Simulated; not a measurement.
Bk3+, configuration [Rn] 5f7 7s1 (not the ground configuration). All-electron calculation, Dirac Kohn-Sham, LDA (Slater exchange, Perdew-Wang correlation), spin-unpolarised, spherical densities, finite nucleus; open shells fill j = l - 1/2 first; Fermi nuclear charge, rms radius 5.82 fm (estimated from 0.836 A^(1/3) + 0.57 fm). Program: a radial shooting solver on a logarithmic mesh with Libxc functionals.

X-ray form factor f0, the Fourier transform of the density (f0(0) = 94):

sin(theta)/lambda (1/angstrom)  f0 (electrons)
0.05                                    92.995
0.1                                     90.246
0.15                                    86.358
0.2                                     81.933
0.25                                    77.392
0.3                                     72.985
0.4                                     65.044
0.5                                     58.449
0.6                                     52.995
0.8                                     44.409
1                                       37.898
1.25                                    31.624
1.5                                     26.615
2                                       19.337

Timing: the calculation behind this took 0.19 s of wall time on one thread (processor not recorded).
